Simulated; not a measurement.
Mc I, configuration [Rn] 5f14 6d10 7s2 7p3 (a chosen configuration; the ground configuration is not known). Method: scalar-relativistic Kohn-Sham, SCAN, spin-polarised, spherical densities, finite nucleus; open shells are filled with parallel spins first (spin-orbit coupling, left out, can overturn this in heavy ions); meta-GGA in the generalised Kohn-Sham scheme; Fermi nuclear charge, rms radius 6.1 fm (estimated from 0.836 A^(1/3) + 0.57 fm); computed with a radial shooting solver on a logarithmic mesh with Libxc functionals.

Normalised radial functions P(r) = r R(r), r in bohr:

```
   r/bohr * 6p down, o 6p up (the largest magnitude, 1.17, reaches the edge; | marks zero, & curves that meet)
 0.001571                             &
 0.002163                             |&
 0.002979                             |&
 0.004102                             |&
 0.005649                             | &
  0.00778                             |  &
  0.01071                             |   &
  0.01475                             |    &
  0.02032                             |     &
  0.02798                             |    &
  0.03853                             | &
  0.05307                          &  |
  0.07308                     &       |
   0.1006                       &     |
   0.1386                             |   &
   0.1909                             |          &
   0.2628                             | &
    0.362                &            |
   0.4985                   &         |
   0.6865                             |           &
   0.9453                             |                          &
    1.302                             |                    &
    1.793                             |        &
    2.469                             | &
      3.4                             &
    4.682                             &
    6.448                             &
     8.88                             &
```

6p down: eigenvalue -86.242 eV, 4 radial nodes at r = 0.0436, 0.123, 0.275, 0.585 bohr, <r> = 1.08 bohr, 90 % of the charge inside 1.53 bohr. 6p up: eigenvalue -85.632 eV, 4 radial nodes at r = 0.0436, 0.123, 0.275, 0.585 bohr, <r> = 1.08 bohr, 90 % of the charge inside 1.53 bohr.

Cost: the run behind this took 0.58 s of wall time on one thread (processor not recorded).
